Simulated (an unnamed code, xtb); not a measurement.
One start relaxed at several levels (xtb for GFN2-xTB, else the unnamed code in def2-TZVP; the unnamed code runs restricted): H2O3Si2, drawn as O1[SiH]2O[SiH]1O2.

```xyz
7

Si    -0.1810     0.7782    -0.6176
Si     0.1812    -0.7781     0.6177
O      1.2250    -0.2052    -0.6179
O     -1.1335    -0.6420    -0.4765
O     -0.0913     0.8476     1.0946
H     -0.4451     1.9112    -1.5173
H      0.4446    -1.9116     1.5169
```
Charge 0, spin multiplicity 1.

The start has about D3h symmetry, which a relaxation tends to keep; saddle points are then followed down their imaginary modes, and whether a run stops on one can hang on numerical noise. Bonds are judged by distance (1.2 times the sum of covalent radii, 1.32 for bridging hydrogen, 1.5 where pieces are held stiffly; atoms across a flat four-ring of two O, N, S or halogen bridges, and doubly bridged s-block atoms, are not joined).

```csv
level,first stationary point,lowering from it (kcal/mol),final structure,point group,O–Si bonds (Å),Si···Si across the cage (Å),Si–H bonds (Å),lowest mode (cm⁻¹),"rough cost (core-s, shared machine)"
GFN2-xTB,"saddle of order 2, 269i, 269i cm⁻¹",71.5,O=[SiH]O[SiH]=O,C2,1.503 to 1.613,-,1.440,45,-
PBE,minimum,0.0,"cage as drawn (bonds: 2 H–Si, 6 O–Si; short Si···Si contact, as in the start)",D3h,1.730,2.062,1.475,389,200
PBE0,minimum,0.0,"cage as drawn (bonds: 2 H–Si, 6 O–Si; short Si···Si contact, as in the start)",D3h,[?],[?],[?],[?],300
```

**Question.** Estimate the withheld PBE0 entries.

**Answer.** 
- PBE0, O–Si bonds (Å): 1.706
- PBE0, Si···Si across the cage (Å): 2.043
- PBE0, Si–H bonds (Å): 1.463
- PBE0, lowest mode (cm⁻¹): 434
